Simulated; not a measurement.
The berkelium ion Bk10+ is in [Hg] 5f(5/2: 3, 7/2: 0) 6p(1/2: 2, 3/2: 2). Method: Dirac Kohn-Sham, BLYP, spin-unpolarised, spherical densities, finite nucleus; Fermi nuclear charge, rms radius of each element as measured or else 0.836 A^(1/3) + 0.57 fm; computed with a radial shooting solver on a logarithmic mesh with Libxc functionals. Sub-shells are occupied by j as written (lower j first in brackets). One electron is removed from 6s1/2, 5f5/2, 6p3/2, 6p1/2 in turn, with full relaxation. Which removal costs least, and what does each cost?

Answer. 6p3/2 161.11 eV; 5f5/2 167.62 eV; 6p1/2 181.49 eV; 6s1/2 207.24 eV. The 6p3/2 electron leaves first.

Cost: 5 timed runs behind this took 0.24 s of wall time each, on one thread (processor not recorded).
